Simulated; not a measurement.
Relative stability

Two relaxed structures of C₂H₅BO, singlet (PBE0-D4/def2-TZVP; forces vanish, vibrations not checked).

A:

B1  (-0.417, 0.674, -1.315)
C2  (0.579, 0.421, -0.141)
C3  (-0.093, -0.169, 1.027)
O4  (0.389, -1.381, 1.196)
H5  (0.019, 0.801, -2.421)
H6  (-1.583, 0.816, -1.112)
H7  (1.536, -0.023, -0.441)
H8  (0.733, 1.499, 0.075)
H9  (-0.074, -1.782, 1.941)
(Å)

B:

```xyz
9
angstrom
B 0.1227 0.9481 -1.6591
C 0.5983 -0.9695 1.4404
C -0.5003 -1.0111 1.9173
O -0.9350 0.7108 -0.8674
H 1.2166 0.5391 -1.3613
H -0.0648 1.5755 -2.6616
H -0.7099 0.1994 -0.0769
H -1.4739 -1.0534 2.3489
H 1.5751 -0.9313 1.0153
```

Program: an electronic-structure code. Basis: def2-TZVPP. Cores are frozen in the correlated methods. B3LYP uses VWN-RPA correlation.

Task: Which structure is lower at CCSD(T), and by how much? (An estimate is asked for; the value comes from the calculation.)

Result: The calculation gives: B, by 45.68 kcal/mol (electronic energy, against the other). By their contacts, A is C₂H₅BO ([BH2][CH2][C][OH]) and B is a complex of BH₃O ([BH2][OH]) + C₂H₂ (C#C).

All methods give the same order:

```json
{"method": "PBE-D4", "E(B) − E(A) (kcal/mol)": "-40.14"}
{"method": "r2SCAN-D4", "E(B) − E(A) (kcal/mol)": "-40.91"}
{"method": "PBE0-D4", "E(B) − E(A) (kcal/mol)": "-38.11"}
{"method": "B3LYP-D4", "E(B) − E(A) (kcal/mol)": "-44.15"}
{"method": "wB97M-V", "E(B) − E(A) (kcal/mol)": "-41.12"}
{"method": "HF", "E(B) − E(A) (kcal/mol)": "-40.82"}
{"method": "MP2", "E(B) − E(A) (kcal/mol)": "-50.60"}
{"method": "CCSD", "E(B) − E(A) (kcal/mol)": "-44.80"}
{"method": "CCSD(T)", "E(B) − E(A) (kcal/mol)": "-45.68"}
```

T1 diagnostic: at most 0.016. The restricted Hartree–Fock reference is unstable towards an unrestricted one at one or more of these structures.

Labels in which every atom is bracketed show which atoms are joined, not bond orders.

For scale, one of the runs: CCSD(T)/def2-TZVPP, 194 basis functions, launched by `dft run in.yaml --threads 2 --pin off --events-out ev --progress --plain --max-ram 4352MiB`. Time: 64 s of wall clock on 2 CPU threads of an Arm Neoverse V1; the host was shared. Peak host memory: 2.3 GiB.
